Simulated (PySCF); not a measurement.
Isomers of C5H12OSi.

All values: CAM-B3LYP/def2-SVPD (PySCF) at GFN2-xTB geometries, gas phase, one conformer each. Core orbitals are frozen in the response; Δα² is half the sum of the squared differences of the principal polarisabilities.

**Question.** Rank by dipole moment, lowest first.
A. `[CH2:1]=[CH:2][CH2:3][CH2:4][CH2:5][SiH2:6][OH:7]` with C1–C2–C3–C4 123°, C2–C3–C4–C5 -62°, C3–C4–C5–Si6 -64°, C4–C5–Si6–O7 -167°, C5–Si6–O7–H 52°
B. `[CH3:1][SiH:2]1[CH2:3][CH2:4][O:5][CH2:6][CH2:7]1` with C1–Si2–C3–C4 -161°, Si2–C3–C4–O5 56°, C3–C4–O5–C6 -73°, C4–O5–C6–C7 73°
C. `[CH3:1][CH2:2][C@H:3]1[CH2:4][Si@H:5]([OH:6])[CH2:7]1` with C1–C2–C3–C4 178°, C4–Si5–O6–H -45°
D. `[CH3:1][CH2:2][SiH2:3][C:4](=[O:5])[CH2:6][CH3:7]` with C1–C2–Si3–C4 -61°, C2–Si3–C4–O5 -23°, Si3–C4–C6–C7 176°

**Answer.** B (1.32 D), C (1.49 D), A (1.96 D), D (2.12 D).

**Question.** Rank by mean static polarisability, highest first.
A. `[CH2:1]=[CH:2][CH2:3][CH2:4][CH2:5][SiH2:6][OH:7]` with C1–C2–C3–C4 123°, C2–C3–C4–C5 -62°, C3–C4–C5–Si6 -64°, C4–C5–Si6–O7 -167°, C5–Si6–O7–H 52°
B. `[CH3:1][CH2:2][C@H:3]1[CH2:4][Si@H:5]([OH:6])[CH2:7]1` with C1–C2–C3–C4 178°, C4–Si5–O6–H -45°
C. `[CH3:1][CH2:2][SiH2:3][C:4](=[O:5])[CH2:6][CH3:7]` with C1–C2–Si3–C4 -61°, C2–Si3–C4–O5 -23°, Si3–C4–C6–C7 176°

**Answer.** C (13.37 Å³), A (13.11 Å³), B (12.73 Å³).

All values together:

| SMILES | μ (D) | HOMO (eV) | LUMO (eV) | α (Å³) | Δα (Å³) |
| --- | --- | --- | --- | --- | --- |
| CC[SiH2]C(=O)CC | 2.12 | -8.14 | 0.15 | 13.37 | 3.39 |
| CC[C@H]1C[Si@H](O)C1 | 1.49 | -8.88 | 0.90 | 12.73 | 3.54 |
| C[SiH]1CCOCC1 | 1.32 | -8.68 | 1.35 | 12.92 | 2.59 |
| C=CCCC[SiH2]O | 1.96 | -8.84 | 0.86 | 13.11 | 2.38 |

Conformers: `[CH3:1][CH2:2][SiH2:3][C:4](=[O:5])[CH2:6][CH3:7]` with C1–C2–Si3–C4 -61°, C2–Si3–C4–O5 -23°, Si3–C4–C6–C7 176°; `[CH3:1][CH2:2][C@H:3]1[CH2:4][Si@H:5]([OH:6])[CH2:7]1` with C1–C2–C3–C4 178°, C4–Si5–O6–H -45°; `[CH3:1][SiH:2]1[CH2:3][CH2:4][O:5][CH2:6][CH2:7]1` with C1–Si2–C3–C4 -161°, Si2–C3–C4–O5 56°, C3–C4–O5–C6 -73°, C4–O5–C6–C7 73°; `[CH2:1]=[CH:2][CH2:3][CH2:4][CH2:5][SiH2:6][OH:7]` with C1–C2–C3–C4 123°, C2–C3–C4–C5 -62°, C3–C4–C5–Si6 -64°, C4–C5–Si6–O7 -167°, C5–Si6–O7–H 52°.

Time and hardware: 4 timed runs behind this (TDDFT CAM-B3LYP/def2-SVPD; inputs of 19 atoms) needed 49 s to 2.1 min of wall time each, on one thread of various Arm Neoverse and Intel Xeon processors. The hosts were shared with other jobs, which can slow a run.
